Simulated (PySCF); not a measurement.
C9H14.
Geometry (GFN2-xTB, Å), atoms numbered from 1 in this order:
```
atom  x, y, z in Å
C1     1.939    0.904   -2.191
C2     2.164    1.019   -0.888
C3     1.389    0.427    0.200
C4     1.829    0.564    1.451
C5     0.122   -0.301   -0.156
C6    -0.540   -1.133    0.943
C7    -1.908   -1.451    0.344
C8    -2.301   -0.182   -0.434
C9    -1.017    0.655   -0.552
H10    1.122    0.336   -2.602
H11    2.584    1.381   -2.910
H12    3.016    1.601   -0.559
H13    2.736    1.105    1.667
H14    1.323    0.144    2.300
H15    0.333   -0.968   -0.998
H16    0.029   -2.026    1.197
H17   -0.672   -0.531    1.843
H18   -1.823   -2.299   -0.337
H19   -2.642   -1.709    1.107
H20   -3.076    0.376    0.092
H21   -2.693   -0.439   -1.417
H22   -1.036    1.487    0.154
H23   -0.883    1.070   -1.549
```

NICS is the negative of the GIAO shielding at a point without a nucleus: at the ring centre (0) and 1 Å above and below it (1); zz is the component along the ring normal. Level: GIAO PBE0/pcSseg-1 (PySCF, non-relativistic, gas phase) on the GFN2-xTB geometry, one conformer.

Ring bond lengths (Å), with Mayer bond orders in brackets: C5–C6 1.529 (1.02), C6–C7 1.528 (1.05), C7–C8 1.539 (1.03), C8–C9 1.537 (1.04), C9–C5 1.539 (1.00).

Problem. What do the NICS probes read (ppm)?

Solution. 
| ring | type | NICS(0) | NICS(1), two faces | NICS(1)zz, two faces | rms pucker (Å) | centre to ring atoms, mean (Å) |
| --- | --- | --- | --- | --- | --- | --- |
| C5–C6–C7–C8–C9 | 5-membered carbocycle; formal bonds all single | -5.4 | -4.0 / -3.7 | -3.1 / -3.3 | 0.20 | 1.28 |

Problem. What can be read from them?

Solution. 
- C5–C6–C7–C8–C9: mean NICS(1)zz -3.2 ppm, shielded. C5, C6, C7, C8, C9 have four or more neighbours, so the value isn't read as a sign of a π ring current.

Problem. How shielded are the nuclei of the rings and their hydrogens (means over atoms taken as equivalent)?

Solution. 
```json
{"atoms": "C5", "environment": "allylic carbon", "σ isotropic (ppm)": "142.1"}
{"atoms": "C6 (×2)", "environment": "ring CH2 carbon", "σ isotropic (ppm)": "151.6"}
{"atoms": "C7 (×2)", "environment": "ring CH2 carbon", "σ isotropic (ppm)": "160.4"}
{"atoms": "H15", "environment": "methine hydrogen", "σ isotropic (ppm)": "29.19"}
{"atoms": "H16 (×2)", "environment": "methylene hydrogen", "σ isotropic (ppm)": "29.73"}
{"atoms": "H17 (×2)", "environment": "methylene hydrogen", "σ isotropic (ppm)": "30.43"}
{"atoms": "H18 (×2)", "environment": "methylene hydrogen", "σ isotropic (ppm)": "29.96"}
{"atoms": "H19 (×2)", "environment": "methylene hydrogen", "σ isotropic (ppm)": "29.87"}
```

The PBE0/pcSseg-1 NMR shielding run behind this (23 atoms in its input) took 34 s of wall time on one thread (processor not recorded).
